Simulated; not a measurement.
`C[Se][SiH](F)Cl` + `[F][GaH2]` → `C[Se][GaH][F]` + `F[SiH2]Cl` at 400 K and 1 bar (formal exchange of groups at the Se–Si bond).

Program: an electronic-structure code. Geometries: PBE0-D4/def2-TZVP. ΔE: electronic, gas phase. CCSD(T)/CBS is the MP2 limit (def2-TZVPP, def2-QZVPP) plus CCSD(T) − MP2 in def2-TZVPP, frozen cores. This one scheme is used for every species. For Ga, Se outer-core shells are correlated without core-valence functions, which leaves a few kJ/mol of doubt a bond. Scalar relativity is left out up to krypton. One conformer a species, not always the lowest.

| species | CCSD(T)/CBS energy (Eh) | H − E (kJ/mol) | S (J/(mol·K)) |
| --- | --- | --- | --- |
| `C[Se][SiH](F)Cl` | -3289.96087 | 171.1 | 414.2 |
| `[F][GaH2]` | -2024.95631 | 56.3 | 268.5 |
| `C[Se][GaH][F]` | -4464.97288 | 154.9 | 388.7 |
| `F[SiH2]Cl` | -849.96195 | 76.1 | 299.2 |

H − E and S are ideal-gas, rigid-rotor, harmonic terms from PBE0-D4/def2-TZVP, for one conformer and one mirror image of each species. 1 Eh = 2625.50 kJ/mol, R = 8.31446 J/(mol·K).

Task: By hand: ΔE, ΔH, ΔS and ΔG.

Result: ΔE = (-4464.97288) + (-849.96195) − (-3289.96087) − (-2024.95631) = -0.01765 Eh = -46.3 kJ/mol. Δ(H − E) = 154.9 + 76.1 − 171.1 − 56.3 = 3.6, so ΔH = -42.7 kJ/mol. ΔS = 388.7 + 299.2 − 414.2 − 268.5 = 5.2 J/(mol·K). ΔG = -42.7 − 400 × (5.2)/1000 = -44.8 kJ/mol.

Task: By hand: the equilibrium constant, and the temperature at which ΔG would vanish if ΔH and ΔS stayed fixed.

Result: log₁₀ K = −ΔG/(RT ln 10) = 5.9. ΔH and −TΔS have one sign here, so there is no such temperature. One of them is within its doubt of zero, so this could turn.

The number of gas molecules stays the same, so ΔS is small and ΔH decides. A doubt of 5 kJ/mol in ΔE shifts log₁₀ K by 0.7 here. Other conformers and mirror images would add mixing entropy, several J/(mol·K) or more a flexible species. Modes under 60 cm⁻¹, often nearly free rotors, make the harmonic entropy too high. These are equilibria of isolated gas molecules and say nothing of rates. Largest T1 diagnostic: 0.014 (customary marks: 0.02 for closed shells, 0.045 for open ones).

Wall-clock times of runs on species here (4 to 9 atoms): PBE0-D4/def2-TZVPP single point (4 runs), 2.5 to 7 s each on 2 to 4 threads; CCSD(T)/def2-QZVPP single point (2 runs), 7 to 14 s each on one NVIDIA H100 GPU, with 2 threads; MP2/def2-QZVPP single point (2 runs), 21 to 44 s each on 4 threads; PBE0-D4/def2-TZVP relaxation (4 runs), 9.5 s to 2 min each on 2 to 4 threads; PBE0-D4/def2-TZVP vibrational analysis (4 runs), 21 s to 5.1 min each on 2 to 4 threads; CCSD(T)/def2-TZVPP single point (4 runs), 6.5 s to 7.1 min each on 2 to 4 threads. The processor was AMD EPYC 7R13 (where recorded). Some hosts and some GPUs were shared, so the times are rough. The program was a development build.
